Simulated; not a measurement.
`Cl[SiH2]CBr` + `B[SiH2]/C=C/O` → `B[SiH2]CBr` + `O/C=C/[SiH2]Cl`  (redistribution)

Gas-phase electronic energies from the program, PBE0-D4/def2-TZVP geometries. CCSD(T)/CBS adds triple-zeta CCSD(T) − MP2 to the extrapolated MP2 energy (def2 sets, frozen cores). Double bonds are as drawn, so ΔE can hold a change between cis and trans. DFT in def2-TZVPP. B3LYP here is the variant with VWN-RPA as its local correlation; programs differ in this. For Br outer-core shells are correlated without core-valence functions, which leaves a few kJ/mol of doubt a bond. Scalar relativity is left out up to krypton. Each species was taken in one conformer, which may not be the lowest.

```tsv
level	ΔE (kcal/mol)
ωB97X-V	-2.5
ωB97M-V	-0.6
B2PLYP	-3.7
PBE	3.7
r2SCAN	2.5
B3LYP	-5.5
MP2/def2-TZVPP	1.5
MP2/def2-QZVPP	1.4
```

Task: What does CCSD(T)/CBS give? (An estimate is asked.)

Result: The calculation gave: -2.5 kcal/mol. The listed levels differ from it by 0.0, 1.9, -1.2, 6.2, 5.0, -3.0, 4.0, 3.9 kcal/mol.

Largest T1 diagnostic among the species: 0.013.

In def2-TZVPP, CCSD(T) changes the Hartree–Fock value by +17.0 kcal/mol (the triples alone add +2.9 kcal/mol) and MP2 changes it by +20.9 kcal/mol. The D4 term adds +1.6 kcal/mol with B3LYP and +0.8 kcal/mol with PBE0; it sums over pairs of atoms, weighted by their polarisabilities, and B3LYP, whose exchange is more repulsive, gets the larger term.

CCSD(T)/CBS has its own doubt, a few kJ/mol and more with outer-core shells, so smaller differences from it don't rank the levels.

Wall-clock times of runs on species here (8 to 12 atoms): PBE0-D4/def2-TZVPP single point (4 runs), 2.3 to 3.4 s each; B97M-V/def2-TZVPP single point, 9.5 s; PBE0-D4/def2-TZVP relaxation (4 runs), 28 to 35 s each; CCSD(T)/def2-TZVPP single point (4 runs), 1.8 to 2.3 min each. They ran on 4 threads of Arm Neoverse V1 or Arm Neoverse V2. The hosts were shared, so the times are rough. The program was a development build.
